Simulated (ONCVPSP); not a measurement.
Before and after: ONCV potential for lawrencium (Lr)

ONCVPSP 4.0.1 input, shortened (lines: element, Z, core and valence counts, functional; n l f; lmax; l rc ep ncon nbas qcut; lloc lpopt rc5 dvloc0; l nproj debl; icmod fcfact rcfact), PBE, fully relativistic:

```
  Lr 103.00   13    5        4      upf
    1    0    2.00
    2    0    2.00
    2    1    6.00
    3    0    2.00
    3    1    6.00
    3    2   10.00
    4    0    2.00
    4    1    6.00
    4    2   10.00
    4    3   14.00
    5    0    2.00
    5    1    6.00
    5    2   10.00
    5    3   14.00
    6    0    2.00
    6    1    6.00
    7    0    2.00
    7    1    0.75
    3
    0    2.15    0.00    4    8    6.80
    1    2.80    0.00    4    9    3.90
    2    2.80    0.32    3    7    2.90
    3    0.95    0.00    4    7   11.20
    4    5    0.75    2.00
    0    2    0.80
    1    2    2.70
    2    2    4.00
    3    2    1.60
    3    3.25    1.40
```

Open shells are filled in proportion to 2j + 1.

In the d channel the program set the typed energies aside and used -0.139, 3.861 Ha (j = l + 1/2; the other j can differ).

All-electron outer shells of the reference configuration (PBE, scalar-relativistic, ld1.x):

| shell | level (eV) | outermost node (bohr) | outermost maximum (bohr) |
| --- | --- | --- | --- |
| 5d | -161.82 | 0.36 | 0.64 |
| 6s | -74.90 | 0.62 | 1.07 |
| 6p | -33.56 | 0.72 | 1.32 |
| 5f | -15.54 | 0.35 | 0.76 |
| 7s | -7.71 | 1.40 | 2.83 |
| 7p | -2.84 | 1.84 | 4.17 |

Change: d: qcut 3.3.

Cutoffs: the cutoffs (Ha) at which the residual kinetic energy of the hardest occupied pseudo-wave falls to 1 and 0.1 mHa per electron; they do not see the model core or the augmentation charge, which bear on the density cutoff. Errors are all-electron minus pseudo energies relative to the spin-unpolarised reference configuration.

Question: Predict the effect on cutoff, ghosts and configuration errors.

Answer: The potential gets neither clearly harder nor softer (212 Ha and 242 Ha → 212 Ha and 242 Ha); both files keep a bound ghost (d, p, s); the errors of the 4 common tests hardly move; the range in which the d5/2 phases agree widens (upper end 0.0 → 1.1).

```csv
quantity,base,changed
"cutoff, loose",212 Ha,212 Ha
"cutoff, tight",242 Ha,242 Ha
bound ghosts,"s, p3/2, d5/2, p1/2, d3/2","s, p3/2, d5/2, p1/2, d3/2"
GHOST(+) flags under 300 eV,"s at 80.8 eV, d5/2 at 116.6 eV, d3/2 at 120.2 eV, d5/2 at 188.3 eV, f7/2 at 255.8 eV","s at 80.8 eV, d5/2 at 164.8 eV, f7/2 at 255.8 eV"
"error for 5f14 6s2 6p6 7s2 7p1, meV [ΔE -0.62 eV]",0.0,0.0
"error for 5f14 6s2 6p6 7s2 7p0, meV [ΔE 3.39 eV]",-0.1,-0.1
"error for 5f14 6s2 6p6 7s1 7p0, meV [ΔE 18.21 eV]",-2.3,-2.3
"error for 5f14 6s2 6p6 7s0 7p3, meV [ΔE 9.05 eV]",-5.2,-5.2
s: phases at 2.18 bohr within 0.05 rad from the reference energy up to (Ha; the scan ends near 5),2.6,2.6
p3/2: phases at 2.84 bohr within 0.05 rad from the reference energy up to (Ha; the scan ends near 5),3.1,3.1
p1/2: phases at 2.84 bohr within 0.05 rad from the reference energy up to (Ha; the scan ends near 5),2.6,2.6
d5/2: phases at 2.84 bohr within 0.05 rad from the reference energy up to (Ha; the scan ends near 5),0.0,1.1
d3/2: phases at 2.84 bohr within 0.05 rad from the reference energy up to (Ha; the scan ends near 5),-0.0,0.9
f7/2: phases at 0.96 bohr within 0.05 rad from the reference energy up to (Ha; the scan ends near 5),to the end of the scan,to the end of the scan
f5/2: phases at 0.96 bohr within 0.05 rad from the reference energy up to (Ha; the scan ends near 5),to the end of the scan,to the end of the scan
"rms error of d²Exc/dni dnj with the model core, mHa",2.85,2.85
```

 A true bound ghost makes a file unfit for plane-wave use even where its test errors are small: the radial tests pick states by their node count and pass the ghost by.

Two timed runs behind this took 13 s of wall time each, on one thread (processor not recorded).
